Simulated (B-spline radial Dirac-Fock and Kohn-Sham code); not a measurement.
# The L3 (2p3/2) hole of nobelium ions: width and yield against charge

Model: independent-particle radiative and Coulomb Auger rates from relativistic LDA hole-state orbitals, with Dirac-Fock energies. Program: a radial finite-basis atomic code. Tabulated ground configurations, configuration averages; single configurations, so decays that open only by mixing (as 1s 2s² with 1s 2p² in Be-like ions) are missing and such tiny yields are far too low.

```
 ion  configuration  radiative (eV)  non-radiative (eV)  yield
  No  [Rn] 5f14 7s2            5.78                5.16  0.528
 No⁺  [Rn] 5f14 7s1            5.78                5.16  0.528
No²⁺      [Rn] 5f14            5.78                5.16  0.528
No³⁺      [Rn] 5f13            5.78                5.17  0.528
No⁴⁺      [Rn] 5f12            5.79                5.17  0.528
No⁵⁺      [Rn] 5f11            5.79                5.17  0.528
No⁶⁺      [Rn] 5f10            5.79                5.18  0.528
No⁷⁺       [Rn] 5f9            5.79                5.18  0.528
```

Values without a named source are computed, but for edge energies of neutral atoms, which are taken from tables.
